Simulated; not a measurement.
Frontier orbitals of C4H8BN (`B/C(=C\C)N=C`).

```xyz
14

B    -0.1139    0.4315    1.4370
C    -0.1833    0.2956   -0.0903
C    -0.1000   -0.8991   -0.7235
C     0.2526   -2.2199   -0.1582
N    -0.4914    1.3853   -0.9461
C    -0.0745    2.5379   -0.6477
H     0.1825   -0.4960    2.1278
H    -0.4055    1.4619    1.9697
H    -0.3075   -0.8827   -1.7940
H    -0.5607   -2.9320   -0.3363
H     0.4663   -2.1865    0.9074
H     1.1250   -2.6252   -0.6823
H     0.5282    2.7576    0.2417
H    -0.3178    3.3714   -1.3050
```

The species carries charge 0 and has multiplicity 1. All single points use the PBE0-D4/def2-TZVP geometry. It is one conformer, not always the lowest. Basis def2-TZVPP, the Gaussian-basis code of the program.

```json
{"functional": "PBE", "HOMO (eV)": "-5.62", "LUMO (eV)": "-3.01", "gap (eV)": "2.61"}
{"functional": "B97M-V", "HOMO (eV)": "-5.99", "LUMO (eV)": "-2.75", "gap (eV)": "3.24"}
{"functional": "PBE0", "HOMO (eV)": "-6.87", "LUMO (eV)": "-2.05", "gap (eV)": "4.82"}
{"functional": "HSE06 (plane-wave form)", "HOMO (eV)": "-6.48", "LUMO (eV)": "-2.43", "gap (eV)": "4.05"}
{"functional": "BHLYP", "HOMO (eV)": "-7.87", "LUMO (eV)": "-0.97", "gap (eV)": "6.90"}
{"functional": "LC-ωPBE", "HOMO (eV)": "-9.45", "LUMO (eV)": "0.17", "gap (eV)": "9.62"}
{"functional": "ωB97M-V", "HOMO (eV)": "-9.07", "LUMO (eV)": "-0.07", "gap (eV)": "9.00"}
{"functional": "HF", "HOMO (eV)": "-9.13", "LUMO (eV)": "1.57", "gap (eV)": "10.70"}
```

A quarter of exact exchange (PBE0) shifts PBE's HOMO by −1.25 eV and its LUMO by +0.96 eV; full exchange at long range (ωB97M-V) shifts them by −3.45 and +2.94 eV. The gap opens from 2.61 to 9.00 eV, since occupied levels lose self-interaction and empty ones feel all the electrons.

LC-ωPBE has ω = 0.4 bohr⁻¹.

Wall times of runs on this molecule (14 atoms): LC-wPBE/def2-TZVPP single point, 2 s; PBE0-D4/def2-TZVPP single point, 2 s; B97M-V/def2-TZVPP single point, 4.9 s; wB97M-V/def2-TZVPP single point, 7.5 s; PBE0-D4/def2-TZVP relaxation, 24 s; PBE0-D4/def2-TZVP vibrational analysis, 3.6 min. They ran on 4 threads of Intel Xeon Platinum 8559C (where recorded). Some hosts were shared, so the times are rough. The program was a development build.
